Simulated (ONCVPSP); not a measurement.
# beryllium ONCV: all-electron and pseudo phase curves

- Element: beryllium
- Generator: ONCVPSP 4.0.1
- Type: optimised norm-conserving Vanderbilt (ONCV)
- Functional: revPBE
- Relativity: scalar-relativistic
- Frozen core: [He]
- Valence charge: 2
- Reference configuration: 2s2
- Partial waves: 2s: rc 1.45 bohr, ncon 4, nbas 9, qcut 4.8 1/bohr, local; p scattering state at 0.32 Ha: rc 1.45 bohr, ncon 4, nbas 7, qcut 6.6 1/bohr, 2 projectors, debl 1.7 Ha; d scattering state at 0.11 Ha: rc 1.65 bohr, ncon 3, nbas 7, qcut 5.5 1/bohr, 2 projectors, debl 2.5 Ha
- Local potential: the s channel
- Core correction: Teter function, fcfact 5.25, rcfact 1.6

The phase is arctan(r·R′/R) of the radial function R(r), unwrapped; energies in Ha, scanned from -2 to 5 Ha. A pole is an energy at which the radial function vanishes at the test radius. The pseudo phase is shifted by a multiple of π to meet the all-electron one at the reference energy, and phase errors are pseudo minus all-electron; the curves can meet again beyond the range given. Levels narrower than the energy grid can be missing from the lists of poles.

For each channel, where are the poles, and over which energies does the pseudopotential scatter like the atom?

| channel | radius (bohr) | reference energy (Ha) | poles, all-electron | poles, pseudo | unbroken range about the reference energy with phases within 0.05 rad | phase error 1 Ha above the reference energy (rad) |
| --- | --- | --- | --- | --- | --- | --- |
| s | 1.47 | -0.21 | 3.42 | 2.90 | below 2.8 | -0.016 |
| p | 1.47 | 0.32 | 2.24 | 2.24 | below 4.8 | +0.000 |
| d | 1.68 | 0.11 | 4.42 | 4.42 | the whole range | +0.000 |

Phases in the s channel:

| E (Ha) | all-electron | pseudo |
| --- | --- | --- |
| -1.98 | 1.015 | 0.993 |
| -1.80 | 0.969 | 0.949 |
| -1.62 | 0.915 | 0.896 |
| -1.44 | 0.850 | 0.833 |
| -1.26 | 0.771 | 0.755 |
| -1.08 | 0.673 | 0.660 |
| -0.90 | 0.552 | 0.542 |
| -0.72 | 0.403 | 0.396 |
| -0.54 | 0.223 | 0.219 |
| -0.36 | 0.015 | 0.014 |
| -0.18 | -0.207 | -0.207 |
| 0.00 | -0.423 | -0.424 |
| 0.18 | -0.616 | -0.620 |
| 0.36 | -0.779 | -0.787 |
| 0.54 | -0.912 | -0.923 |
| 0.72 | -1.019 | -1.034 |
| 0.90 | -1.106 | -1.124 |
| 1.08 | -1.177 | -1.198 |
| 1.26 | -1.236 | -1.259 |
| 1.44 | -1.286 | -1.311 |
| 1.62 | -1.328 | -1.356 |
| 1.80 | -1.365 | -1.395 |
| 1.98 | -1.397 | -1.430 |
| 2.16 | -1.426 | -1.462 |
| 2.34 | -1.451 | -1.491 |
| 2.52 | -1.475 | -1.518 |
| 2.70 | -1.496 | -1.544 |
| 2.88 | -1.516 | -1.569 |
| 3.06 | -1.535 | -1.593 |
| 3.24 | -1.553 | -1.618 |
| 3.42 | -1.571 | -1.644 |
| 3.60 | -1.587 | -1.670 |
| 3.78 | -1.604 | -1.699 |
| 3.96 | -1.620 | -1.731 |
| 4.14 | -1.637 | -1.767 |
| 4.32 | -1.654 | -1.809 |
| 4.50 | -1.671 | -1.859 |
| 4.68 | -1.690 | -1.923 |
| 4.86 | -1.709 | -2.006 |

Time and hardware: the ONCVPSP run behind this took 3.9 s of wall time on one thread (processor not recorded).
